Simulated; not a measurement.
One change: `FCO[SiH3]` becomes `FCS[SiH3]`.

PBE0-D4/def2-TZVP geometries, multiplicity 1. Each molecule was computed in one conformer, which needn't be the lowest.

```csv
property,`FCO[SiH3]`
HOMO energy (PBE0/def2-TZVPP) / eV,-8.83
LUMO energy (ωB97M-V/def2-TZVPP) / eV,1.89
LUMO energy (B3LYP/def2-TZVPP) / eV,-0.02
HOMO–LUMO gap (PBE0/def2-TZVPP) / eV,9.03
LUMO energy (PBE/def2-TZVPP) / eV,-0.68
HOMO energy (ωB97M-V/def2-TZVPP) / eV,-11.20
```

(1) What does the change do to each property? (Best estimate.)

Answers

(1) The program gave:
| property | `FCS[SiH3]` | shift |
| --- | --- | --- |
| HOMO energy (PBE0/def2-TZVPP) / eV | -7.53 | 1.30 |
| LUMO energy (ωB97M-V/def2-TZVPP) / eV | 1.75 | -0.14 |
| LUMO energy (B3LYP/def2-TZVPP) / eV | -0.23 | -0.21 |
| HOMO–LUMO gap (PBE0/def2-TZVPP) / eV | 7.52 | -1.51 |
| LUMO energy (PBE/def2-TZVPP) / eV | -0.90 | -0.22 |
| HOMO energy (ωB97M-V/def2-TZVPP) / eV | -9.72 | 1.48 |

With PBE0 the HOMO rises by 1.30 eV and the LUMO falls by 0.21 eV, so the gap narrows by about 1.51 eV. PBE moves the HOMO by 0.96 eV and ωB97M-V by 1.48 eV.

B3LYP here is the variant with VWN-RPA as its local correlation; programs differ in this.

Positive LUMOs are unbound, so they and the gaps depend on the basis.

Wall-clock times of runs on species here (9 atoms): PBE0-D4/def2-TZVPP single point (2 runs), 3.3 to 3.9 s each; B97M-V/def2-TZVPP single point (2 runs), 11 to 13 s each; PBE0-D4/def2-TZVP relaxation (2 runs), 44 to 45 s each; PBE0-D4/def2-TZVP vibrational analysis (2 runs), 2 to 2.3 min each. They ran on 2 threads of Arm Neoverse V1. The hosts were shared, and the program was a development build.
